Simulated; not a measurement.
Program: an electronic-structure code. Geometries: PBE0-D4/def2-TZVP. ΔE: electronic, gas phase. CBS: MP2 limit from def2 TZ/QZ plus the TZ coupled-cluster correction, frozen cores. Functionals use def2-TZVPP. Each species was taken in one conformer, which may not be the lowest.

`O=CNC(F)[SiH3]` + CH₃NH₂ → `CNC=O` + `NC(F)[SiH3]`  (substitution at a C–N bond)

| level | ΔE (kcal/mol) |
| --- | --- |
| r2SCAN | -6.9 |
| MP2/CBS(def2) | -6.0 |

Q: What does CCSD(T)/CBS give? (Best estimate.)

A: Computed: -5.6 kcal/mol. The listed levels differ from it by -1.3, -0.4 kcal/mol.

Largest T1 diagnostic among the species: 0.015.

CCSD(T)/CBS has its own doubt, a few kJ/mol and more with outer-core shells, so smaller differences from it don't rank the levels.

Wall times of runs on species here: CCSD(T)/def2-TZVPP single point (4 runs), 7 s to 5.6 min each. They ran on 2 to 4 threads of Arm Neoverse V1 or Arm Neoverse V2 (where recorded). Some shared hosts; development build.
